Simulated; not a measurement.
Consider the formal exchange of groups at a C–O bond: `C[O][Ga]([Br])[O][SiH3]` + `[GeH3][Br]` → `[CH3][GeH2][Br]` + `[OH][Ga]([Br])[O][SiH3]`.

Computed with an electronic-structure code on PBE0-D4/def2-TZVP structures; ΔE is electronic, products minus reactants. CBS: MP2 limit from def2 TZ/QZ plus the TZ coupled-cluster correction, frozen cores. Functionals use def2-TZVPP. For Br, Ga, Ge outer-core shells are correlated without core-valence functions, which leaves a few kJ/mol of doubt a bond. Scalar relativity is left out up to krypton. One conformer a species, not always the lowest.

`C[O][Ga]([Br])[O][SiH3]`:

Z-matrix (Å, degrees):
```
C
O 1 1.414
H 1 1.095 2 113.2
H 1 1.094 2 109.2 3 120.8
H 1 1.094 2 109.3 3 -120.8
Ga 2 1.760 1 122.0 3 0.4
O 6 1.766 2 118.2 1 0.0
Br 6 2.256 2 120.3 1 -180.0
Si 7 1.638 6 138.5 2 -179.7
H 9 1.487 7 110.2 6 90.3
H 9 1.485 7 108.3 6 -150.3
H 9 1.488 7 111.2 6 -30.3
```

`[GeH3][Br]`:

Z-matrix (Å, degrees):
```
Ge
Br 1 2.309
H 1 1.532 2 107.2
H 1 1.532 2 107.2 3 -120.0
H 1 1.532 2 107.2 3 120.0
```

`[CH3][GeH2][Br]`:

Z-matrix (Å, degrees):
```
C
Ge 1 1.941
H 1 1.090 2 109.8
H 1 1.090 2 109.8 3 120.0
H 1 1.092 2 109.8 3 -120.0
Br 2 2.320 1 107.7 3 -60.0
H 2 1.536 1 112.7 3 56.9
H 2 1.536 1 112.7 3 -176.8
```

`[OH][Ga]([Br])[O][SiH3]`:

Cartesian coordinates in Å:
```
O 0.266 1.392 2.604
Ga 0.513 0.173 1.350
Br 1.882 -1.580 1.728
O -0.329 0.360 -0.191
Si -0.463 -0.431 -1.620
H -0.337 2.086 2.324
H -0.655 0.575 -2.695
H 0.759 -1.229 -1.908
H -1.635 -1.345 -1.591
```

| level | ΔE (kJ/mol) | difference from CCSD(T)/CBS |
| --- | --- | --- |
| revPBE-D4 | -93.5 | 9.0 |
| B97M-V | -92.9 | 9.6 |
| PBE0-D4 | -97.3 | 5.2 |
| BHLYP-D4 | -91.6 | 10.9 |
| PBE-QIDH | -102.4 | 0.1 |
| PBE | -95.4 | 7.1 |
| revPBE | -95.5 | 7.0 |
| BLYP | -89.2 | 13.3 |
| PBE0 | -97.6 | 4.9 |
| r2SCANh | -98.8 | 3.7 |
| BHLYP | -91.5 | 11.0 |
| CAM-B3LYP | -90.8 | 11.7 |
| CCSD/def2-SVP | -78.5 | 24.0 |
| HF/def2-TZVPP | -86.6 | 15.9 |
| CCSD(T)/def2-TZVPP | -99.6 | 2.9 |
| HF/def2-QZVPP | -85.4 | 17.1 |
| CCSD(T)/CBS | -102.5 | 0 |

Largest T1 diagnostic among the species: 0.012.

At CCSD(T), def2-SVP lies +24.4 kJ/mol from the extrapolated value and def2-TZVPP +2.9 kJ/mol. In def2-TZVPP, CCSD(T) changes the Hartree–Fock value by −13.0 kJ/mol (the triples alone add −0.8 kJ/mol) and MP2 changes it by −22.1 kJ/mol.

CCSD(T)/CBS has its own doubt, a few kJ/mol and more with outer-core shells, so smaller differences from it don't rank the levels.

Wall-clock times of runs on species here (5 to 12 atoms): PBE-D4/def2-TZVPP single point (4 runs), 0.75 to 4.4 s each on 2 to 4 threads, plus one NVIDIA H100 GPU for one of the runs; PBE0-D4/def2-TZVPP single point (4 runs), 0.85 to 8.5 s each on 2 to 4 threads, plus one NVIDIA H100 GPU for one of the runs; MP2/def2-QZVPP single point (4 runs), 3.9 to 16 s each on 2 to 4 threads, plus one NVIDIA H100 GPU for 2 of the runs; PBE0-D4/def2-TZVP vibrational analysis (3 runs), 21 to 85 s each on 2 to 4 threads, plus one NVIDIA H100 GPU for one of the runs. They ran on AMD EPYC 7R13 or Arm Neoverse V2 (where recorded). Some hosts and some GPUs were shared, and the program was a development build.
